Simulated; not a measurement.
Starting geometry of a relaxation: CH9NSi2 (intended: SMILES C[Si@H](N)[SiH3]), positions of C1 and Si4 exchanged.

```xyz
13

C      1.7321    -0.0187    -0.8264
Si    -0.0553     0.0726     0.5083
N     -0.7771     1.7072     0.4261
Si    -1.3087    -1.1916    -0.0522
H     -1.6136    -0.9721    -1.0960
H     -2.1977    -1.1489     0.6099
H     -0.8589    -2.2044    -0.0032
H      0.3498    -0.2179     1.8915
H     -0.0604     2.3714     0.7950
H     -1.5737     1.7187     1.1014
H      1.3210     0.2680    -2.2086
H      2.7194     0.9789    -0.3884
H      2.3230    -1.3632    -0.7576
```
Charge 0, spin multiplicity 1.

Question: What does the optimisation end at, by PBE0/def2-TZVP, restricted?

Answer: After 14 energy evaluations the energy has fallen by 328.7 kcal/mol and it is the intended molecule with like atoms exchanged, as the stereoisomer C[Si@@H](N)[SiH3]. Against the start: Newly counted as bonds: C1–H11 (1.47 → 1.09 Å), C1–H12 (1.47 → 1.09 Å), C1–H13 (1.47 → 1.09 Å). The end point (C1): minimum.

Final geometry:
```xyz
13

C      1.6761     0.1515    -0.6985
Si     0.2371     0.1465     0.4960
N     -0.4784     1.7200     0.4995
Si    -1.4348    -1.3809    -0.1207
H     -1.8502    -1.1952    -1.5391
H     -2.6446    -1.2133     0.7351
H     -0.9530    -2.7814     0.0427
H      0.7669    -0.2951     1.8283
H      0.1109     2.5289     0.6267
H     -1.3670     1.8603     0.9535
H      1.3470     0.3942    -1.7109
H      2.4244     0.8897    -0.3957
H      2.1657    -0.8253    -0.7170
```

Bonds are judged by distance (1.2 times the sum of covalent radii, 1.32 for bridging hydrogen, 1.5 where pieces are held stiffly; atoms across a flat four-ring of two O, N, S or halogen bridges, and doubly bridged s-block atoms, are not joined).
